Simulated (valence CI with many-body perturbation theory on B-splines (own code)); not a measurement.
## Ts¹¹⁰⁺: electric-dipole lines

Calculated by configuration interaction combined with many-body perturbation theory (CI+MBPT): five valence electrons over a frozen Dirac-Fock core [He], radial functions for each j: 9 s, 9 p, 8 d, 6 f, 3 g, 1 h, with the one-electron correlation potential Σ1, the two-electron term Σ2, the three-electron term Σ3, Breit, model QED; selected CI, second order for the rest (own B-spline code, finite nucleus).

No measured spectrum was set against this ion. As an estimate, large intervals hold to a few tenths of a per cent, small ones and those within an open d or f shell to about a per cent. Among the levels kept, up to 970 cm⁻¹ of a level comes from second order outside the variational space, and about a tenth of that is noise between levels of different J, which matters for small intervals. The start configuration was taken from a lighter ion of the sequence.

Lines 51 to 100 of 232 in falling wavelength, among levels below 37524 eV, chosen from the strongest by gf and those to the six lowest levels. Wavelengths and rates use the calculated energies. Electric multipoles are in the length gauge, E1 and E2 with the static RPA response of the core. Weak lines are less certain than strong ones. Lines between different terms over intervals too small for the method are left out, as are lines whose strength nearly cancels. The highest levels of a list are the least certain.

Levels are named by their leading jj configuration (3d3/2^4 stands for four electrons in 3d with j = 3/2), which in mixed levels can hold well under half, so a name can repeat and another be missing. Letters in brackets count levels of one name in rising energy.

| λ vac (nm) | Upper | Lower | A (s⁻¹) | S (a.u.) |
| --- | --- | --- | --- | --- |
| 2.293 | (2s 2p1/2^2 2p3/2 3p1/2) J=1/2 | (2s^2 2p1/2 2p3/2 3p1/2) J=3/2 [b] | 2.41e+10 | 2.87e-04 |
| 2.290 | (2s 2p1/2^2 2p3/2 3s) J=3/2 [a] | (2s^2 2p1/2 2p3/2 3s) J=5/2 | 4.08e+09 | 9.68e-05 |
| 2.289 | (2s 2p1/2^2 2p3/2 3p1/2) J=3/2 [b] | (2s^2 2p1/2 2p3/2 3p1/2) J=3/2 [b] | 1.32e+10 | 3.12e-04 |
| 2.280 | (2s 2p1/2^2 2p3/2^2) J=5/2 | (2s^2 2p1/2 2p3/2^2) J=3/2 | 2.58e+10 | 9.06e-04 |
| 2.057 | (2s 2p1/2 2p3/2^3) J=3/2 [b] | (2s^2 2p3/2^3) J=3/2 | 2.44e+10 | 4.20e-04 |
| 2.038 | (2s 2p1/2 2p3/2^3) J=1/2 | (2s^2 2p3/2^3) J=3/2 | 3.47e+10 | 2.90e-04 |
| 2.010 | (2p1/2^2 2p3/2^3) J=3/2 | (2s 2p1/2 2p3/2^3) J=1/2 | 2.86e+10 | 4.59e-04 |
| 1.991 | (2p1/2^2 2p3/2^3) J=3/2 | (2s 2p1/2 2p3/2^3) J=3/2 [b] | 4.16e+10 | 6.48e-04 |
| 1.968 | (2s 2p1/2^2 2p3/2^2) J=1/2 | (2s^2 2p1/2 2p3/2^2) J=1/2 | 7.45e+10 | 5.60e-04 |
| 1.952 | (2s 2p1/2^2 2p3/2^2) J=3/2 | (2s^2 2p1/2 2p3/2^2) J=1/2 | 1.03e+06 | 1.52e-08 |
| 1.906 | (2s 2p1/2^2 2p3/2 3s) J=1/2 | (2s^2 2p1/2 2p3/2 3s) J=3/2 [b] | 5.46e+10 | 3.73e-04 |
| 1.891 | (2s 2p1/2^2 2p3/2 3s) J=1/2 | (2s^2 2p1/2 2p3/2 3s) J=1/2 | 8.42e+09 | 5.62e-05 |
| 1.837 | (2s 2p1/2^2 2p3/2 3s) J=1/2 | (2s^2 2p1/2 2p3/2 3s) J=3/2 [a] | 1.83e+09 | 1.12e-05 |
| 1.816 | (2s 2p1/2^2 2p3/2 3p1/2) J=1/2 | (2s^2 2p1/2 2p3/2 3p1/2) J=3/2 [a] | 4.76e+10 | 2.81e-04 |
| 1.815 | (2s 2p1/2^2 2p3/2 3p1/2) J=3/2 [b] | (2s^2 2p1/2 2p3/2 3p1/2) J=5/2 | 8.58e+10 | 1.01e-03 |
| 1.815 | (2s 2p1/2^2 2p3/2 3p1/2) J=1/2 | (2s^2 2p1/2 2p3/2 3p1/2) J=1/2 | 1.01e+10 | 5.99e-05 |
| 1.813 | (2s 2p1/2^2 2p3/2 3p1/2) J=3/2 [b] | (2s^2 2p1/2 2p3/2 3p1/2) J=3/2 [a] | 4.95e+09 | 5.82e-05 |
| 1.812 | (2s 2p1/2^2 2p3/2 3p1/2) J=3/2 [b] | (2s^2 2p1/2 2p3/2 3p1/2) J=1/2 | 7.84e+08 | 9.21e-06 |
| 1.809 | (2s 2p1/2^2 2p3/2 3s) J=3/2 [b] | (2s^2 2p1/2 2p3/2 3s) J=3/2 [b] | 4.69e+08 | 5.49e-06 |
| 1.795 | (2s 2p1/2^2 2p3/2 3s) J=3/2 [b] | (2s^2 2p1/2 2p3/2 3s) J=1/2 | 6.22e+08 | 7.11e-06 |
| 1.760 | (2s 2p1/2^2 2p3/2 3s) J=3/2 [b] | (2s^2 2p1/2 2p3/2 3s) J=5/2 | 4.46e+10 | 4.80e-04 |
| 1.747 | (2s 2p1/2^2 2p3/2 3s) J=3/2 [b] | (2s^2 2p1/2 2p3/2 3s) J=3/2 [a] | 8.04e+09 | 8.47e-05 |
| 1.628 | (2s 2p1/2^2 2p3/2^2) J=3/2 | (2s^2 2p1/2 2p3/2^2) J=5/2 | 1.05e+11 | 8.93e-04 |
| 1.624 | (2s 2p1/2^2 2p3/2^2) J=1/2 | (2s^2 2p1/2 2p3/2^2) J=3/2 | 3.54e+06 | 1.50e-08 |
| 1.613 | (2s 2p1/2^2 2p3/2^2) J=3/2 | (2s^2 2p1/2 2p3/2^2) J=3/2 | 2.75e+10 | 2.28e-04 |
| 1.568 | (2p1/2^2 2p3/2^3) J=3/2 | (2s 2p1/2 2p3/2^3) J=5/2 | 1.80e+11 | 1.37e-03 |
| 1.513 | (2p1/2^2 2p3/2^3) J=3/2 | (2s 2p1/2 2p3/2^3) J=3/2 [a] | 4.08e+10 | 2.79e-04 |
| 1.312 | (2s^2 2p1/2^2 3d5/2) J=5/2 | (2s^2 2p1/2^2 3p3/2) J=3/2 | 2.72e+12 | 1.82e-02 |
| 1.103 | (2s^2 2p1/2 2p3/2 3p1/2) J=3/2 [b] | (2s^2 2p1/2^2 4d5/2) J=5/2 | 8.92e+09 | 2.36e-05 |
| 1.088 | (2s^2 2p1/2^2 5p1/2) J=1/2 | (2s 2p1/2^2 2p3/2 3p1/2) J=1/2 | 3.71e+09 | 4.72e-06 |
| 1.005 | (2s^2 2p1/2 2p3/2 3s) J=5/2 | (2s^2 2p1/2^2 4p3/2) J=3/2 | 2.68e+09 | 8.05e-06 |
| 0.9015 | (2s 2p1/2^2 2p3/2 3s) J=3/2 [a] | (2s^2 2p1/2^2 4d5/2) J=5/2 | 1.39e+10 | 2.01e-05 |
| 0.8858 | (2s^2 2p1/2^2 5s) J=1/2 | (2s 2p1/2^2 2p3/2 3s) J=3/2 [a] | 2.65e+10 | 1.82e-05 |
| 0.8460 | (2s^2 2p1/2 2p3/2 3p1/2) J=3/2 [b] | (2s^2 2p1/2^2 4d3/2) J=3/2 | 1.77e+09 | 2.12e-06 |
| 0.7529 | (2s 2p1/2^2 2p3/2 3p1/2) J=3/2 [b] | (2s^2 2p1/2^2 4f5/2) J=5/2 | 2.11e+09 | 1.78e-06 |
| 0.7512 | (2s^2 2p1/2^2 5s) J=1/2 | (2s^2 2p1/2 2p3/2 3p1/2) J=3/2 [b] | 3.10e+10 | 1.30e-05 |
| 0.7224 | (2s 2p1/2^2 2p3/2 3s) J=3/2 [a] | (2s^2 2p1/2^2 4d3/2) J=3/2 | 2.17e+09 | 1.62e-06 |
| 0.6897 | (2s^2 2p1/2^2 4d3/2) J=3/2 | (2s^2 2p1/2^2 4p1/2) J=1/2 | 5.74e+13 | 3.72e-02 |
| 0.6889 | (2s^2 2p1/2^2 4p3/2) J=3/2 | (2s^2 2p1/2^2 4s) J=1/2 | 6.28e+13 | 4.06e-02 |
| 0.6003 | (2s 2p1/2^2 2p3/2 3p1/2) J=1/2 | (2s^2 2p1/2^2 4p3/2) J=3/2 | 7.76e+09 | 1.66e-06 |
| 0.3942 | (2s^2 2p1/2^2 5p1/2) J=1/2 | (2s^2 2p1/2^2 4d3/2) J=3/2 | 1.29e+14 | 7.81e-03 |
| 0.3905 | (2s^2 2p1/2^2 5s) J=1/2 | (2s^2 2p1/2^2 4p3/2) J=3/2 | 2.30e+14 | 1.35e-02 |
| 0.3729 | (2s^2 2p1/2 2p3/2 3p1/2) J=3/2 [b] | (2s^2 2p1/2^2 4s) J=1/2 | 9.19e+10 | 9.41e-06 |
| 0.3468 | (2s 2p1/2^2 2p3/2 3s) J=3/2 [a] | (2s^2 2p1/2^2 4s) J=1/2 | 1.06e+11 | 8.70e-06 |
| 0.3258 | (2s 2p1/2^2 2p3/2 3p1/2) J=3/2 [b] | (2s^2 2p1/2^2 4p1/2) J=1/2 | 1.35e+10 | 9.22e-07 |
| 0.2823 | (2s^2 2p1/2^2 3d3/2) J=3/2 | (2s^2 2p1/2^2 3p1/2) J=1/2 | 1.96e+14 | 8.70e-03 |
| 0.2812 | (2s^2 2p1/2^2 3p3/2) J=3/2 | (2s^2 2p1/2^2 3s) J=1/2 | 2.65e+14 | 1.16e-02 |
| 0.2523 | (2s^2 2p1/2^2 5s) J=1/2 | (2s^2 2p1/2^2 4p1/2) J=1/2 | 5.37e+13 | 8.52e-04 |
| 0.2477 | (2s^2 2p1/2^2 5p1/2) J=1/2 | (2s^2 2p1/2^2 4s) J=1/2 | 1.81e+14 | 2.72e-03 |
| 0.2353 | (2s^2 2p1/2^2 3p1/2) J=1/2 | (2s 2p1/2^2 2p3/2^2) J=1/2 | 7.66e+09 | 9.85e-08 |

The run behind this needed 3.6 min of wall time on one thread of AMD EPYC 7R43 (Zen 3). The host was shared with other jobs, which can slow a run.
